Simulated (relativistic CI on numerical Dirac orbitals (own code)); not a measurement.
Method of calculation: Dirac-Coulomb-Breit CI, orbitals from a KLI potential per configuration, a model potential for QED, unscaled Slater integrals (own radial code, finite nucleus).

The strongest absorption lines from the ground level of an ion, among the configurations computed and to levels below about 445 eV (vacuum wavelength in Å, gf): 31.026 (0.073), 31.281 (0.1), 31.643 (0.84), 31.767 (0.48), 31.976 (0.12), 32.253 (0.062), 92.468 (1.8), 186.75 (0.43).

(1) Which ion is it?
A. Pa³²⁺
B. Bk³⁶⁺
C. Pa²⁸⁺
D. Pa³⁰⁺

## Answers

(1) D. Pa³⁰⁺ has 61 electrons and the ground level 4f14 5s 2S_1/2; the strongest line goes to 4f14 5p 2P°_3/2. The pattern of lines fixes the number of electrons, and along that sequence the line energies rise steadily with the charge (about as its square where n changes within one kind of shell, about linearly where n is kept but much faster in heavy ions where fine structure, which grows about as Z⁴, sets the gap, and irregularly where shells cross), which fixes Z. Configurations outside the model, such as inner-shell arrays, can give stronger lines. At this charge energies of transitions that change n are usually good to better than 1 %, and those within a shell (Δn = 0) to a few per cent.

LS names give the leading component of a level, which can be under half, so a name can repeat, a term be missing and a line seem to break the LS rules.

Time and hardware: the run behind this took 2.5 s (wall time) on one thread (processor not recorded).
